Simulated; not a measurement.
Values are calculated unless marked as measured or tabulated.
Ce V, 54 electrons, occupied as [Kr] 4d10 5s2 5p5.5 6p0.5 (fractional occupations, a model configuration). Code: a radial shooting solver on a logarithmic mesh with Libxc functionals. Model: scalar-relativistic Kohn-Sham, PBE, spin-unpolarised, spherical densities, finite nucleus; Fermi nuclear charge, rms radius 4.8771 fm.

Normalised radial functions P(r) = r R(r), r in bohr:

```
   r/bohr * 3d (the largest magnitude, 2.02, reaches the edge; | marks zero)
 0.003317 *
 0.004496 *
 0.006044 *
 0.008192 *
  0.01101 *
  0.01493 |*
  0.02007 |*
  0.02698 | *
  0.03657 |    *
  0.04916 |        *
  0.06663 |                *
  0.08958 |                           *
   0.1214 |                                        *
   0.1632 |                                                   *
   0.2195 |                                                      *
   0.2974 |                                             *
   0.3999 |                            *
   0.5419 |           *
   0.7286 |  *
   0.9875 |*
    1.328 *
    1.785 *
    2.419 *
    3.252 *
    4.408 *
    5.926 *
    8.032 *
     10.8 *
```

3d: eigenvalue -919.63 eV, 0 radial nodes, <r> = 0.254 bohr, 90 % of the charge inside 0.396 bohr.

Cost: the run behind this took 0.12 s of wall time on one thread (processor not recorded).
